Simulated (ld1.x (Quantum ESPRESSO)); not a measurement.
## Varying the TM semilocal potential for At

Base potential:

- Element: astatine
- Generator: ld1.x (Quantum ESPRESSO) 7.5
- Type: norm-conserving Troullier–Martins (semilocal form)
- Functional: BP86
- Relativity: scalar-relativistic
- Frozen core: [Xe] 4f14 5d10
- Valence charge: 7
- Reference configuration: 6s1 6p6
- Partial waves: 6p (bound): rc 2.00 bohr; 6s (bound): rc 1.50 bohr
- Local potential: the s channel
- Core correction: a·sin(br)/r model core inside 0.90 bohr

Cutoffs, loose and tight: the cutoffs (Ry, on a coarse ladder) from which the occupation-weighted sum of valence levels, in a spherical-Bessel basis at the reference potential, stays within 10 and 1 mRy of its value at 400 Ry. They do not see the model core or the augmentation charge, which bear on the density cutoff. Test errors are all-electron minus pseudo excitation energies from the reference, over the configurations 6s2 6p5; 6s2 6p4; 6s2 6p3; 6s2 6p5.3; 6s2 6p2; 6s2 6p1; 6s1 6p5. A dash means not determined; rows that change the core or the reference have their own tests.

A true bound ghost makes a file unfit for plane-wave use even where its test errors are small: the radial tests pick states by their node count and pass the ghost by. Where a test does run into it, the solver fails or the error is huge.

A semilocal file is local in each channel, so a ghost entry of none says nothing of the separable form that plane-wave codes build from it.

```tsv
change	outcome	cutoff, loose	cutoff, tight	bound ghosts	largest test error (meV)
base	generated	45 Ry	100 Ry	none	-195
wave 6p (bound): rc 2.00 bohr becomes 6p (bound): rc 1.36 bohr	generated	260 Ry	over 300 Ry	p	no test is counted, since the test run did not reproduce the reference configuration
wave 6p (bound): rc 2.00 bohr becomes 6p (bound): rc 1.96 bohr	generated	45 Ry	100 Ry	none	-195
wave 6p (bound): rc 2.00 bohr becomes 6p (bound): rc 2.36 bohr	generated	40 Ry	100 Ry	none	-199
wave 6p (bound): rc 2.00 bohr becomes 6p (bound): rc 2.54 bohr	generated	40 Ry	100 Ry	none	-212
```

Task: What comes out with this change to the base: wave 6p (bound): rc 2.00 bohr becomes 6p (bound): rc 3.02 bohr?

Result: outcome: generated; cutoff, loose: 35 Ry; cutoff, tight: 100 Ry; bound ghosts: none; largest test error (meV): -334.

Task: What comes out with this change to the base: wave 6p (bound): rc 2.00 bohr becomes 6p (bound): rc 1.58 bohr?

Result: outcome: generated; cutoff, loose: 100 Ry; cutoff, tight: 180 Ry; bound ghosts: none; largest test error (meV): -140.

Reading the sweep of the p radius (base included, trends over the rows without a ghost): The loose cutoff falls from 100 Ry at 1.58 to 35 Ry at 3.02 bohr. A larger radius leaves more room for a smooth pseudo-wave, so fewer plane waves are needed; a smaller one forces it to follow the all-electron wave where it bends sharply. The median size of the test errors (rows with all tests solved) is not monotonic: lowest 6.3 meV at 3.02 bohr, highest 25.8 meV at 2.36 bohr. Bound ghosts are found at 1.36 bohr.

Run times: 7 timed runs behind this needed 1.8 to 2.7 s of wall time each (median 1.9 s), on one thread (processor not recorded).
